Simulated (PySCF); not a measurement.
**Dipole moment and polarisability of Cu(CNMe)(SiH3)**

Species: Cu(CNMe)(SiH3), C₂H₆CuNSi (singlet state).
Structure used (PBE0-D3(BJ)/def2-SVP), in Å, numbered top down from 1:
```
atom  x, y, z in Å
Cu1    0.0386   -0.0190   -1.1531
C2     0.0396   -0.0199    0.7308
N3     0.0238   -0.0145    1.8958
C4     0.0019   -0.0065    3.3022
H5     0.2754    0.9915    3.6737
H6     0.7170   -0.7456    3.6908
H7    -1.0063   -0.2589    3.6608
Si8    0.0093   -0.0070   -3.4633
H9     1.3178    0.3660   -4.1184
H10   -0.9776    0.9552   -4.0805
H11   -0.3415   -1.3267   -4.1079
```

Level: wB97X-D/def2-SVPD (PySCF), static field, nuclei fixed, core orbitals frozen in the response. The polarisability tensor in these axes (au):

```
x    73.53  -0.01  -0.09
y    -0.01  73.53   0.00
z    -0.09   0.00 136.74
```

Task: Diagonalise the tensor; give its mean and Δα, where Δα² is half the sum of the squared differences of the eigenvalues.

Result: Principal values 73.53, 73.54 and 136.74 au; mean 94.60 au = 14.02 Å³ = 15.60 × 10⁻⁴⁰ C²·m²/J; Δα = 63.21 au (67 % of the mean).

Task: What is the dipole moment, and where does it point?

Result: (0.01, -0.01, 10.56) D, 10.56 D in size, pointing from the negative to the positive side. Measured along this direction, the outermost atoms are H9, H11 and H10 at the negative end and H6, H5 and H7 at the positive end.

Task: Traceless (Buckingham) quadrupole moment about the centre of nuclear charge: eigenvalues?

Result: -4.05, -4.03, 8.08 D·Å. The values depend on the origin, since the dipole doesn't vanish. The electronic extent ⟨r²⟩ about the same centre is 1419 bohr², a root-mean-square distance of 2.42 Å for the 68 electrons.

Task: Molar refractivity from α?

Result: Lorentz–Lorenz: R = (4π/3)N_A α = 2.5225 cm³/(mol·Å³) × 14.02 Å³ = 35.4 cm³/mol, in the limit of long wavelengths.

Task: Sum over states: ᾱ = Σ f/ω², ω in Eh. What share falls to these 15 lowest TDDFT singlets (eV, f)? 4.07, 0.0451; 4.07, 0.0450; 4.91, 0.0000; 4.91, 0.0000; 4.94, 0.0018; 4.94, 0.0018; 4.98, 0.0000; 5.04, 0.0007; 5.04, 0.0006; 5.08, 0.0060; 5.08, 0.0060; 5.58, 0.0350; 6.10, 0.6182; 6.35, 0.0997; 6.36, 0.0998.

Result: They add up to 21.30 au, 22.5 % of the 94.60 au; the largest single term is 12.29 au, from the state at 6.10 eV. Terms in order: 2.02, 2.01, 0.00, 0.00, 0.05, 0.05, 0.00, 0.02, 0.02, 0.17, 0.17, 0.83, 12.29, 1.83, 1.83 au. Higher excitations give the rest. The strengths listed sum to 0.960.

Task: Find the Langevin capture rate constant for NH4+ (18.034 u) meeting this molecule (134.957 u), k = 2.342 × 10⁻⁹ cm³/s × √(α in Å³ / reduced mass in u).

Result: The reduced mass is 15.91 u, so k = 2.20 × 10⁻⁹ cm³/s. The formula leaves out the permanent dipole, which adds to the capture rate.

Geometry: PBE0-D3(BJ)/def2-SVP; no solvent, vibrations or thermal averaging.

The run behind these numbers computed excited states as well. Hardware: AMD EPYC 9R45, one thread (shared host). Cost: 19 s of wall time (with the writing of density and orbital grids), 0.87 GiB resident at most.

The pairwise dispersion term of wB97X-D wasn't added to the energies; at a given geometry it leaves orbitals and properties as they are.
